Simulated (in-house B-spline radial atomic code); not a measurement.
Ionisation energies along the 84-electron series, configuration 1s2 2s2 2p6 3s2 3p6 3d10 4s2 4p6 4d10 4f14 5s2 5p6 5d10 5f5/2(4) 6s2, as differences of self-consistent energies. Dirac energy differences include first-order Breit, QED and recoil terms. NIST's values go from ground level to ground level; the uncertainty of those that are theory runs from under 0.1 % in few-electron ions to several per cent in heavy many-electron ones. Computed with a radial B-spline atomic code at the basis-set limit: Dirac-Hartree-Fock, jj configuration that fills j = l - 1/2 first, finite nuclei.

For ions that NIST doesn't list, the configuration is carried over from the isoelectronic series.

A number in brackets counts the electrons of a j subshell.

```tsv
ion	configuration after	ionisation energy (eV)	IE/(q+1)² (eV)	-ε less Coulomb ΔSCF (eV)	Breit and QED recoil part (eV)	tabulated value (eV)	tabulated kind	computed minus tabulated (eV)
Es15+	[Xe] 4f14 5d10 5f5/2(3) 6s2	277.0	1.0822	1.1848	0.098397	294	tabulated theory	-17.0
Fm16+	[Xe] 4f14 5d10 5f5/2(3) 6s2	?	?	?	?	?	tabulated theory	?
Md17+	[Xe] 4f14 5d10 5f5/2(3) 6s2	339.7	1.0484	1.2194	0.094299	360	tabulated theory	-20.3
No18+	[Xe] 4f14 5d10 5f5/2(3) 6s2	372.8	1.0328	1.2355	0.09057	394	tabulated theory	-21.2
Lr19+	[Xe] 4f14 5d10 5f5/2(3) 6s2	407.2	1.018	1.2509	0.08569	431	tabulated theory	-23.8
Rf20+	[Xe] 4f14 5d10 5f5/2(3) 6s2	?	?	?	?	-	-	-
Db21+	[Xe] 4f14 5d10 5f5/2(3) 6s2	479.6	0.99086	1.2796	0.072501	-	-	-
Sg22+	[Xe] 4f14 5d10 5f5/2(3) 6s2	517.5	0.97834	1.2931	0.064141	-	-	-
Bh23+	[Xe] 4f14 5d10 5f5/2(3) 6s2	?	?	?	?	-	-	-
Hs24+	[Xe] 4f14 5d10 5f5/2(3) 6s2	597.0	0.95522	1.3184	0.043794	-	-	-
```

Fill in the row of Fm16+.

ionisation energy (eV): 307.7; IE/(q+1)² (eV): 1.0648; -ε less Coulomb ΔSCF (eV): 1.2025; Breit and QED recoil part (eV): 0.096904; tabulated value (eV): 326; computed minus tabulated (eV): -18.3.

Fill in the row of Rf20+.

ionisation energy (eV): 442.8; IE/(q+1)² (eV): 1.0041; -ε less Coulomb ΔSCF (eV): 1.2656; Breit and QED recoil part (eV): 0.079678.

Fill in the row of Bh23+.

ionisation energy (eV): 556.7; IE/(q+1)² (eV): 0.96648; -ε less Coulomb ΔSCF (eV): 1.3061; Breit and QED recoil part (eV): 0.054574.

Timing: 20 timed runs behind this needed 0.87 to 1.6 s of wall time each (median 1.3 s), on one thread (processor not recorded).
